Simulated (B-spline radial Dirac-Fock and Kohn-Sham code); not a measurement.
Magnetic form factor of the 6d shell of Db³⁺

System: Db³⁺ in the configuration [Rn] 5f14 6d2 (predicted ground configuration).

Input of the calculation (task.json; shells as n, l, electrons):

```json
{"items": [{
  "Z": 105,
  "q": 3,
  "cfg": [[1, 0, 2], [2, 0, 2], [2, 1, 6], [3, 0, 2], [3, 1, 6], [3, 2, 10], [4, 0, 2], [4, 1, 6], [4, 2, 10], [4, 3, 14], [5, 0, 2], [5, 1, 6], [5, 2, 10], [5, 3, 14], [6, 0, 2], [6, 1, 6], [6, 2, 2]],
  "A": 268,
  "rrms": 5.9599,
  "do": ["scatter"],
  "s": [0.0, 0.05, 0.1, 0.15, 0.2, 0.25, 0.3, 0.35, 0.4, 0.45, 0.5, 0.6, 0.7, 0.8, 0.9, 1.0, 1.1, 1.2, 1.4, 1.6, 1.8, 2.0, 2.5, 3.0, 3.5, 4.0, 5.0, 6.0],
  "pz": [0, 0.1, 0.14, 0.2, 0.29, 0.41, 0.58, 0.82, 1.2, 1.7, 2.4, 3.3, 4.7, 6.7, 9.6, 14.0, 19.0, 27.0, 39.0, 55.0, 79.0],
  "hv_scatter": [1000, 5000, 17479.3, 30000, 50000, 100000, 200000, 500000]
}]}
```

Command: `python xray_run.py task.json out`

These are calculated numbers from a radial atomic solver; the model is Dirac-Fock orbitals of the configuration average with a finite nucleus. ⟨j_K⟩ is the integral of the 6d radial density with the spherical Bessel function j_K(4πsr), s = sin θ/λ.

```tsv
s (Å⁻¹)	⟨j0⟩	⟨j2⟩	⟨j4⟩
0	1.0000	0.0000	0.0000
0.05	0.9135	0.0339	0.0005
0.1	0.6944	0.1134	0.0063
0.15	0.4325	0.1909	0.0242
0.2	0.2086	0.2305	0.0536
0.25	0.0596	0.2248	0.0853
0.3	-0.0170	0.1874	0.1094
0.35	-0.0424	0.1372	0.1205
0.4	-0.0391	0.0887	0.1187
0.45	-0.0241	0.0494	0.1071
0.5	-0.0072	0.0216	0.0901
0.6	0.0160	-0.0049	0.0531
0.7	0.0220	-0.0075	0.0242
0.8	0.0178	-0.0013	0.0069
0.9	0.0103	0.0054	-0.0008
1	0.0037	0.0096	-0.0023
1.1	-0.0006	0.0108	-0.0008
1.2	-0.0023	0.0099	0.0018
1.4	-0.0013	0.0052	0.0057
1.6	0.0016	0.0012	0.0064
```

Radial moments of the shell: ⟨r²⟩ = 4.897, ⟨r⁴⟩ = 38.20, ⟨r⁶⟩ = 444.9 in powers of bohr.
